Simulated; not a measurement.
CH$_{6}$O$_{4}$Si, SMILES `CO[Si](O)(O)O`, relaxed with RKS PBE-D4/def2-SVP in the Gaussian-basis code of the program from a rough embedded geometry. The force threshold is 0.03 eV/Å; the program also tests the step.

Total charge 0; spin multiplicity 1.

Start:

```xyz
12

C    -0.070   -1.878    0.166
O    -0.501   -0.753   -0.557
Si   -0.037    0.780   -0.101
O    -0.727    1.895   -1.225
O    -0.578    1.117    1.390
O     1.602    0.924   -0.227
H    -0.440   -2.762   -0.254
H    -0.376   -1.763    1.208
H     1.102   -1.934    0.149
H    -0.453    2.776   -0.962
H    -1.494    0.951    1.518
H     1.970    0.646   -1.105
```

Problem. How much energy does the relaxation release, and in how many steps? (Estimate.)

Solution. The program gave: 9.62 kcal/mol, in 6 steps, 1 of them rejected.

Problem. Which bonds change most? (Estimate.)

Solution. The calculation gave: C1–H7 from 1.047 to 1.109 Å; Si3–O4 from 1.727 to 1.667 Å; C1–H9 from 1.174 to 1.114 Å; Si3–O5 from 1.622 to 1.667 Å.

Problem. Give the relaxed structure. (Best estimate.)

Solution. Computed: 
```xyz
12

C    -0.075   -1.887    0.129
O    -0.497   -0.733   -0.574
Si   -0.019    0.796   -0.122
O    -0.779    1.745   -1.263
O    -0.436    1.167    1.449
O     1.638    0.976   -0.094
H    -0.526   -2.779   -0.350
H    -0.392   -1.865    1.197
H     1.033   -2.004    0.112
H    -0.610    2.695   -1.146
H    -1.392    1.094    1.616
H     2.055    0.795   -0.954
```
